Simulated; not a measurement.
Reactions of CH$_{4}$ClFOSi, SMILES `C[Si](O)(F)Cl`.

Program: an electronic-structure code. Geometries: PBE0-D4/def2-TZVP. ΔE: electronic, gas phase. CCSD(T)/CBS is the MP2 limit (def2-TZVPP, def2-QZVPP) plus CCSD(T) − MP2 in def2-TZVPP, frozen cores. This one scheme is used for every species, atoms too. DFT in def2-TZVPP. No spin–orbit coupling; open shells (•) take unrestricted orbitals. Spin–orbit coupling would lower the free atoms: a little for Cl. One conformer a species, not always the lowest. Close contacts that the SMILES don't draw, and that count in the energies: Al···S 2.63 Å in `C[SiH](S)[AlH][OH]`.

| reaction | ωB97M-V (kcal/mol) | CCSD/CBS(def2) (kcal/mol) |
| --- | --- | --- |
| `C[Si](O)(F)Cl` + CH₃SH → `O[Si](F)(Cl)CS` + CH₄ | 0.6 | 1.1 |
| `C[Si](O)(F)Cl` → `C[Si]Cl` + `OF` | 207.2 | 213.5 |
| `C[Si](O)(F)Cl` + `C[SiH](S)[AlH][OH]` → `O[Si](O)(F)Cl` + `[CH3][AlH][SiH](C)S` | 11.3 | 9.1 |
| `C[Si](O)(F)Cl` + H₂O → `O[Si](O)(F)Cl` + CH₄ | -24.0 | -24.1 |
| `C[Si](O)(F)Cl` + H₂ → `C[SiH](O)Cl` + H–F | 34.6 | 33.0 |
| `C[Si](O)(F)Cl` + `O[B-]1(Cl)OC(C(F)(F)F)=CC(C(F)(F)F)=[O+]1` → `C[Si](O)(O)F` + `FC(F)(F)C1=CC(C(F)(F)F)=[O+][B-](Cl)(Cl)O1` | 7.2 | 6.2 |
| `C[Si](O)(F)Cl` + `N=C=O` → `C[Si](F)(Cl)N=C=O` + H₂O | 3.8 | 2.6 |
| `C[Si](O)(F)Cl` → Cl• + `C[Si](O)F`• | 123.4 | 119.7 |
| `C[Si](O)(F)Cl` + `C#N` → `C[Si](O)(Cl)C#N` + H–F | 28.0 | 27.9 |
| `C[Si](O)(F)Cl` + `O[SiH3]` → `O[Si](F)(Cl)O[SiH3]` + CH₄ | -28.0 | -29.4 |

(1) Give the CCSD(T)/CBS values in the same order. (Best estimate.)

Largest T1 diagnostic: 0.018, for `N=C=O`.

## Answers

(1) The program gave: 0.6, 211.6, 10.2, -23.7, 33.3, 6.0, 2.6, 121.9, 27.0, -28.9 kcal/mol.

Wall-clock times of runs on species here (2 to 18 atoms): PBE0-D4/def2-TZVPP single point (23 runs), 0.05 to 6.5 s each on 2 to 11 threads, plus one NVIDIA H100 GPU for 4 of the runs; PBE0-D4/def2-TZVP relaxation (23 runs), 0.15 to 79 s each on 2 to 11 threads, plus one NVIDIA H100 GPU for 6 of the runs. They ran on various AMD EPYC, Arm Neoverse and Intel Xeon processors (where recorded). Some hosts and some GPUs were shared, so the times are rough. The program was a development build.
